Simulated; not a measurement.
Compare A (`O=[CH][Al]1[NH][CH]1[SiH3]`) with its isomer B (`C=N[SiH]1[CH2][Al]1[OH]`).

Program: an electronic-structure code. Geometries: PBE0-D4/def2-TZVP. ΔE: electronic, gas phase. CCSD(T)/CBS adds triple-zeta CCSD(T) − MP2 to the extrapolated MP2 energy (def2 sets, frozen cores). DFT in def2-TZVPP. B3LYP here is the variant with VWN-RPA as its local correlation; programs differ in this. One conformer a species, not always the lowest.

**Question.** Which isomer does CCSD(T)/CBS put lower? Give the gap. (Best estimate.)

**Answer.** Computed: B, by 52.3 kcal/mol.

**Question.** Give E(B) − E(A) in kcal/mol with B3LYP-D4, r2SCAN-D4, PBE-D4, PBE0-D4, B3LYP, CCSD/def2-TZVPP, HF/def2-TZVPP. (Best estimate.)

**Answer.** Computed: B3LYP-D4 -50.3, r2SCAN-D4 -52.7, PBE-D4 -50.2, PBE0-D4 -52.1, B3LYP -49.9, CCSD/def2-TZVPP -51.8, HF/def2-TZVPP -50.8. None reverses the order clearly.

Largest T1 diagnostic: 0.016.

In def2-TZVPP, CCSD(T) changes the Hartree–Fock value by −1.0 kcal/mol (the triples alone add +0.0 kcal/mol) and MP2 changes it by −2.2 kcal/mol. From PBE to PBE0 (25 % exact exchange), in def2-TZVPP and without D4, E(B) − E(A) moves by −2.0 kcal/mol.

Wall-clock times of runs on species here (12 atoms): PBE-D4/def2-TZVPP single point (2 runs), 3.3 to 3.4 s each; CCSD(T)/def2-TZVPP single point (2 runs), 4.7 to 5.1 min each. They ran on 4 threads of Arm Neoverse V1 or Arm Neoverse V2. The hosts were shared, and the program was a development build.
